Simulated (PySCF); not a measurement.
## Property card for `CS[SiH]1CCOCC1`

Compound: C5H12OSSi.
Z-matrix (Å and degrees, PBE0-D3(BJ)/def2-SVP geometry), rows numbered from 1:
```
C 
S   1  1.8209
Si  2  2.1492  1  100.87
C   3  1.8844  2  111.51  1    63.79
C   4  1.5308  3  109.15  2    73.58
O   5  1.4044  4  113.07  3    55.64
C   6  1.4039  5  115.13  4   -73.91
C   7  1.5325  6  113.24  5    73.16
H   1  1.0984  2  106.93  3   175.37
H   1  1.0992  2  111.69  3   -66.03
H   1  1.0997  2  111.35  3    56.91
H   3  1.4971  2  109.91  1   -60.72
H   4  1.1042  3  108.08  2  -167.52
H   4  1.1023  3  112.42  2   -49.59
H   5  1.1014  4  110.53  3   174.35
H   5  1.1099  4  109.53  3   -67.61
H   7  1.1013  6  105.99  5  -165.73
H   7  1.1094  6  110.11  5   -50.09
H   8  1.1020  3  111.56  2    44.55
H   8  1.1034  3  108.37  2   162.49
```

Some functional groups and rings: ether, Si–H bond and C–Si bond.

**PBE0-D3(BJ)/def2-SVP geometry optimisation, gas phase (PySCF)**

| Property | Result |
| --- | --- |
| Point group | C1 |
| Rotational constants A, B, C | 2.426, 0.973, 0.866 GHz |

From B3LYP/def2-SVPD ground state, ΔSCF and vertical TDDFT (core frozen in the response) (PySCF):

| Property | Result |
| --- | --- |
| Dipole moment | 1.52 D |
| HOMO energy | -6.54 eV |
| LUMO energy | -0.07 eV |
| HOMO–LUMO gap | 6.47 eV |
| Lowest singlet excitation | 5.38 eV (231 nm, f = 0.003) |
| Lowest triplet excitation (Tamm–Dancoff) | 5.06 eV |
| Static isotropic polarisability | 109.9 au |
| Vertical ionisation energy | 8.57 eV |
| Electronic spatial extent ⟨r²⟩ about the centre of nuclear charge | 1497 bohr² |

PBE0/pcSseg-1 ground state and GIAO shieldings, non-relativistic (PySCF):

| Quantity | Value |
| --- | --- |
| Lowest Hirshfeld atomic charge | -0.17 e on C4/C8 |
| Highest Hirshfeld atomic charge | +0.33 e on Si3 |
| 13C chemical shifts (computed TMS as zero) by class | 67.2 (C5/C7), 13.0 (C4/C8), 12.8 (C1) ppm |
| 1H chemical shifts (computed TMS as zero) by class | 4.88 (H12), 4.07 (H15/H17), 3.49 (H16/H18), 1.89 (H9/H10/H11), 0.97 (H13/H20), 0.51 (H14/H19) ppm |
| Isotropic shieldings of nuclei other than C and H, by class | 281 (O6), 356 (Si3), 712 (S2) ppm |
| Mayer bond orders between heavy atoms | C1–S2 1.00, S2–Si3 1.01, Si3–C4 0.89, C4–C5 1.02, C5–O6 0.94, O6–C7 0.94, C7–C8 1.02, C8–Si3 0.92 |

Monoisotopic mass (most abundant isotopes): 148.0378 u.

The rotational constants make it an asymmetric top with κ = (2B − A − C)/(A − C) = -0.86, nearer the prolate limit (−1). S1 lies 1.09 eV below the HOMO–LUMO gap; its leading configuration is HOMO→LUMO, weight 0.96. The vertical singlet–triplet gap S1 − T1 is 0.32 eV (TDDFT singlet less Tamm–Dancoff triplet; S1: HOMO→LUMO, weight 0.96; T1: HOMO→LUMO, weight 0.89). The dipole matches unit charges of opposite sign 0.32 Å apart (1 e·Å = 4.8032 D).

 NMR classes are plain means over equivalent atoms (diastereotopic ones count apart unless rotation or inversion swaps them), as if these changed places fast; in this geometry the members of some classes differ.

One conformer stands for the species.

Wall-clock times with 20 atoms in the input: PBE0/pcSseg-1 NMR shielding, 66 s; PBE0-D3(BJ)/def2-SVP geometry optimisation, 3.2 min; TDDFT B3LYP/def2-SVPD, 7.1 min. They ran on one thread of Arm Neoverse N1. The times give a sense of scale, and aren't a controlled comparison. The hosts were shared with other jobs, which can slow a run.
